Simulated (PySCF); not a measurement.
Species: C₅H₁₀FNSi₂.
Z-matrix (Å and degrees, GFN2-xTB geometry), rows numbered from 1:
```
C 
N   1  1.2528
C   2  1.4203  1  122.52
Si  3  1.9198  2  105.15  1  -108.21
C   4  1.8787  3  105.39  2   -56.39
C   5  1.3333  4  124.11  3   -14.61
Si  6  1.8858  5  125.71  4    -3.10
C   3  1.5130  2  106.02  1   136.58
F   8  1.3956  3  109.55  2   -81.11
H   1  1.0800  2  118.83  3   179.14
H   1  1.0944  2  123.90  3    -0.97
H   3  1.1020  2  113.01  1    13.86
H   4  1.4694  3  108.58  2  -177.32
H   4  1.4681  3  108.01  2    62.55
H   5  1.0860  4  116.87  3   163.92
H   6  1.0847  5  118.55  4   178.28
H   7  1.4766  6  107.09  5  -125.16
H   7  1.4575  6  114.01  5   113.39
H   8  1.0944  3  111.63  2   163.69
```

NICS = −σ at a ghost point: NICS(0) at the centroid of the ring atoms, NICS(1) 1 Å to either side along the normal of their mean plane, zz for the tensor component along that normal. Level: GIAO PBE0/pcSseg-1 (PySCF, non-relativistic, gas phase) on the GFN2-xTB geometry, one conformer.

Ring bond lengths (Å), with Mayer bond orders in brackets: C3–Si4 1.920 (0.82), Si4–C5 1.879 (0.90), C5–C6 1.333 (1.96), C6–Si7 1.886 (0.87), Si7–C8 1.917 (0.85), C8–C3 1.513 (0.98).

Problem. Give the NICS values of each ring in ppm.

Solution. 
```
               ring                                                        type  NICS(0)  NICS(1), two faces  NICS(1)zz, two faces  rms pucker (Å)  centre to ring atoms, mean (Å)
C3–Si4–C5–C6–Si7–C8  6-membered ring with 2 Si; formal bonds 1 double, 5 single     -0.8         -2.2 / -1.3             2.6 / 0.5            0.27                            1.69
```

Problem. What can be read from them?

Solution. 
- C3–Si4–C5–C6–Si7–C8: mean NICS(1)zz 1.6 ppm, near zero. C3, Si4, Si7, C8 have four or more neighbours, and the NICS criterion for π rings isn't applied.

Problem. What field does 11.7 T along the ring normal induce along that normal at the first NICS(1) probe listed for ring C3–Si4–C5–C6–Si7–C8, 1 Å off the ring?

Solution. NICSzz × B0 = 2.6 ppm × 11.7 T = 30 μT, along the applied field.

Problem. List the ring angles and the Hirshfeld charges of the ring atoms.

Solution. 
- C3–Si4–C5–C6–Si7–C8: C3 108.8° (-0.082 e), Si4 105.4° (+0.338 e), C5 124.1° (-0.135 e), C6 125.7° (-0.122 e), Si7 106.5° (+0.307 e), C8 107.0° (-0.032 e); sum 677.6° against 720° for a flat convex ring.

Problem. What are the shieldings of the ring atoms and their hydrogens in the same run (means over atoms taken as equivalent)?

Solution. 
| atoms | environment | σ isotropic (ppm) | principal values of the symmetric part, first atom (ppm) |
| --- | --- | --- | --- |
| C3 | sp3 carbon bound to nitrogen | 119.2 | 107.5, 108.5, 141.6 |
| Si4 | SiH2 silicon | 384.4 | 339.9, 386.8, 426.5 |
| C5 | alkene CH carbon | 41.7 | -75.0, 23.4, 176.7 |
| C6 | alkene CH carbon | 26.1 | -93.9, 1.2, 170.9 |
| Si7 | SiH2 silicon | 408.4 | 382.7, 394.2, 448.4 |
| C8 | sp3 C–F carbon | 94.1 | 57.8, 77.9, 146.6 |
| H12 | methine hydrogen | 27.62 | 25.5, 27.0, 30.4 |
| H13 | Si–H hydrogen | 27.01 | 24.1, 24.9, 32.0 |
| H14 | Si–H hydrogen | 27.54 | 24.2, 25.7, 32.7 |
| H15 | vinylic hydrogen | 24.79 | 23.8, 24.2, 26.4 |
| H16 | vinylic hydrogen | 24.10 | 22.5, 23.7, 26.1 |
| H17 | Si–H hydrogen | 27.24 | 24.2, 25.2, 32.3 |
| H18 | Si–H hydrogen | 26.88 | 23.2, 25.9, 31.5 |
| H19 | methine hydrogen | 26.39 | 22.7, 27.3, 29.2 |

The list is cut; further classes of hydrogen are left out.

Run time: the PBE0/pcSseg-1 NMR shielding run behind this (19 atoms in its input) needed 50 s (wall time) on one thread of Arm Neoverse V1, with a peak memory of 1 GiB. The machine was shared with other jobs.
